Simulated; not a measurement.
Computed with an electronic-structure code on PBE0-D4/def2-TZVP structures; ΔE is electronic, products minus reactants. CCSD(T)/CBS adds triple-zeta CCSD(T) − MP2 to the extrapolated MP2 energy (def2 sets, frozen cores). This one scheme is used for every species. Each species was taken in one conformer, which may not be the lowest.

Reaction (formal exchange of groups at a B–N bond): `N=CBN` + `CBF` → `CB(F)BC=N` + NH₃

| species | CCSD(T)/CBS(def2) energy (Eh) |
| --- | --- |
| `N=CBN` | -175.27728 |
| `CBF` | -165.10297 |
| `CB(F)BC=N` | -283.80636 |
| NH₃ | -56.50880 |

Q: Work out ΔE.

A: ΔE = (-283.80636) + (-56.50880) − (-175.27728) − (-165.10297) = 0.06509 Eh = +170.9 kJ/mol.

Largest T1 diagnostic among the species: 0.015.

The D4 term adds −4.0 kJ/mol with B3LYP and −2.5 kJ/mol with PBE0; it sums over pairs of atoms, weighted by their polarisabilities, and B3LYP, whose exchange is more repulsive, gets the larger term. From PBE to PBE0 (25 % exact exchange), in def2-TZVPP and without D4, ΔE moves by +5.2 kJ/mol.

B3LYP here is the variant with VWN-RPA as its local correlation; programs differ in this.

Wall-clock times of runs on species here (4 to 12 atoms): PBE0-D4/def2-TZVPP single point (4 runs), 0.46 to 2.9 s each on 2 to 4 threads; PBE0-D4/def2-TZVP vibrational analysis (3 runs), 7.5 s to 1.7 min each on 2 threads. They ran on AMD EPYC 7R13 or Arm Neoverse V1. The hosts were shared, and the program was a development build.
